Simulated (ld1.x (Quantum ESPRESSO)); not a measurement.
nitrogen: excitation energies, all-electron against ultrasoft

nitrogen, ultrasoft, made with ld1.x (Quantum ESPRESSO) 7.5 (PBEsol, scalar-relativistic). Core [He], reference 2s2 2p1 (charge +2). Waves: 2s (bound): rcut 0.80, rcutus 0.95 bohr; 2s channel at -1.85 Ry: rcut 0.80, rcutus 0.95 bohr; 2p (bound): rcut 1.30, rcutus 1.70 bohr; 2p channel at -1.55 Ry: rcut 1.30, rcutus 1.70 bohr; 3d channel at 0.25 Ry: rcut 1.15, rcutus 1.50 bohr; 3d channel at 1.2 Ry: rcut 1.15, rcutus 1.50 bohr. Local part: all-electron potential smoothed inside 0.85 bohr (lloc = -1). Core correction: a·sin(br)/r model core inside 0.60 bohr. Augmentation charge: built from norm-conserving waves at rcut, not smoothed further.

Energies are relative to the spin-unpolarised reference configuration 2s2 2p1; without spin polarisation the order of configurations can differ from experiment.

Its overlap operator is not positive definite in a basis up to 400 Ry (lowest eigenvalue d -1.54), so the file is unfit for use: the generalised eigenproblem breaks down once the basis is large enough, and its test numbers describe a broken file.

| valence configuration | charge | ΔE all-electron (eV) | error AE − PS (meV) |
| --- | --- | --- | --- |
| 2s2 2p3 | 0 | -42.258 | +50 |
| 2s2 2p2 | +1 | -28.737 | +23 |
| 2s2 2p0 | +3 | 46.885 | +69 |
| 2s2 2p3.3 | -0.3 | -43.862 | +55 |
| 2s1 2p3 | +1 | -17.023 | +56 |
| 2s2 2p2.5 | +0.5 | -37.195 | +38 |
| 2s1 2p0 | +4 | 124.402 | +221 |

The ghost test of this file was not conclusive.

The calculation behind this took 2.4 s (wall time) on one thread (processor not recorded).
